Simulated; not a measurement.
Reaction (ligand exchange at the Si–N bond): `OBN[SiH2]O` + `C[SeH]` → `C[Se][SiH2]O` + `NBO`

Isolated molecules relaxed with PBE0-D4/def2-TZVP; ΔE leaves out vibrations. CCSD(T)/CBS is the MP2 limit (def2-TZVPP, def2-QZVPP) plus CCSD(T) − MP2 in def2-TZVPP, frozen cores. This one scheme is used for every species. Functionals use def2-TZVPP. B3LYP here is the variant with VWN-RPA as its local correlation; programs differ in this. For Se outer-core shells are correlated without core-valence functions, which leaves a few kJ/mol of doubt a bond. Scalar relativity is left out up to krypton. One conformer a species, not always the lowest.

```json
{"level": "PBE-D4", "ΔE (kcal/mol)": "-4.5", "difference from CCSD(T)/CBS": "-2.1"}
{"level": "r2SCAN-D4", "ΔE (kcal/mol)": "-3.0", "difference from CCSD(T)/CBS": "-0.6"}
{"level": "PBE0-D4", "ΔE (kcal/mol)": "-3.9", "difference from CCSD(T)/CBS": "-1.5"}
{"level": "B3LYP-D4", "ΔE (kcal/mol)": "-2.3", "difference from CCSD(T)/CBS": "0.1"}
{"level": "ωB97X-V", "ΔE (kcal/mol)": "-2.1", "difference from CCSD(T)/CBS": "0.3"}
{"level": "ωB97M-V", "ΔE (kcal/mol)": "-2.1", "difference from CCSD(T)/CBS": "0.3"}
{"level": "B2PLYP", "ΔE (kcal/mol)": "-1.8", "difference from CCSD(T)/CBS": "0.6"}
{"level": "PBE", "ΔE (kcal/mol)": "-4.3", "difference from CCSD(T)/CBS": "-1.9"}
{"level": "r2SCAN", "ΔE (kcal/mol)": "-3.0", "difference from CCSD(T)/CBS": "-0.6"}
{"level": "PBE0", "ΔE (kcal/mol)": "-3.7", "difference from CCSD(T)/CBS": "-1.3"}
{"level": "B3LYP", "ΔE (kcal/mol)": "-2.0", "difference from CCSD(T)/CBS": "0.4"}
{"level": "HF/def2-TZVPP", "ΔE (kcal/mol)": "0.1", "difference from CCSD(T)/CBS": "2.5"}
{"level": "MP2/def2-TZVPP", "ΔE (kcal/mol)": "-2.3", "difference from CCSD(T)/CBS": "0.1"}
{"level": "SCS-MP2/def2-TZVPP", "ΔE (kcal/mol)": "-1.3", "difference from CCSD(T)/CBS": "1.1"}
{"level": "CCSD/def2-TZVPP", "ΔE (kcal/mol)": "-0.9", "difference from CCSD(T)/CBS": "1.5"}
{"level": "CCSD(T)/def2-TZVPP", "ΔE (kcal/mol)": "-1.2", "difference from CCSD(T)/CBS": "1.2"}
{"level": "HF/def2-QZVPP", "ΔE (kcal/mol)": "0.4", "difference from CCSD(T)/CBS": "2.8"}
{"level": "MP2/def2-QZVPP", "ΔE (kcal/mol)": "-2.9", "difference from CCSD(T)/CBS": "-0.5"}
{"level": "SCS-MP2/def2-QZVPP", "ΔE (kcal/mol)": "-1.8", "difference from CCSD(T)/CBS": "0.6"}
{"level": "HF/CBS(def2)", "ΔE (kcal/mol)": "0.4", "difference from CCSD(T)/CBS": "2.8"}
{"level": "MP2/CBS(def2)", "ΔE (kcal/mol)": "-3.5", "difference from CCSD(T)/CBS": "-1.1"}
{"level": "CCSD/CBS(def2)", "ΔE (kcal/mol)": "-2.1", "difference from CCSD(T)/CBS": "0.3"}
{"level": "CCSD(T)/CBS", "ΔE (kcal/mol)": "-2.4", "difference from CCSD(T)/CBS": "0"}
```

Largest T1 diagnostic among the species: 0.012.

In def2-TZVPP, CCSD(T) changes the Hartree–Fock value by −1.3 kcal/mol (the triples alone add −0.3 kcal/mol) and MP2 changes it by −2.4 kcal/mol.

CCSD(T)/CBS has its own doubt, a few kJ/mol and more with outer-core shells, so smaller differences from it don't rank the levels.

Wall-clock times of runs on species here (6 to 11 atoms): PBE-D4/def2-TZVPP single point (4 runs), 1.5 to 2.1 s each; B3LYP-D4/def2-TZVPP single point (4 runs), 2 to 3.7 s each; wB97X-V/def2-TZVPP single point (4 runs), 3.9 to 6.5 s each; wB97M-V/def2-TZVPP single point (4 runs), 5 to 9.5 s each; PBE0-D4/def2-TZVP relaxation (4 runs), 9.5 to 55 s each; PBE0-D4/def2-TZVP vibrational analysis (3 runs), 43 s to 1.7 min each. They ran on 2 to 4 threads of Arm Neoverse V2 or virtual AMD Turin (where recorded). Some hosts were shared, so the times are rough. The program was a development build.
